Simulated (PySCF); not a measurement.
PySCF was given this input:
```python
from pyscf import gto, scf, dft

mol = gto.M(
    atom='''
C     0.00000000   -0.00000000    0.00000000
Cl    1.00088777    1.00971528    1.05264163
Cl   -1.03919169   -1.03455449    0.98951166
Cl   -1.00311144    1.03279645   -1.02783977
Cl    1.04141537   -1.00795724   -1.01431351
''',
    basis='def2-sv(p)',
    verbose=4,
)

mf = dft.RKS(mol)
mf.xc = 'm06l'
mf.kernel()
mf.analyze()
```

Problem. What does this run give for the dipole moment, total energy, nuclear repulsion energy, HOMO energy?

Solution. 
```yaml
dipole_moment: 0.00 D
total_energy: -3756.544747 Ry
nuclear_repulsion_energy: 439.6912 Eh
HOMO energy: -7.93 eV
```
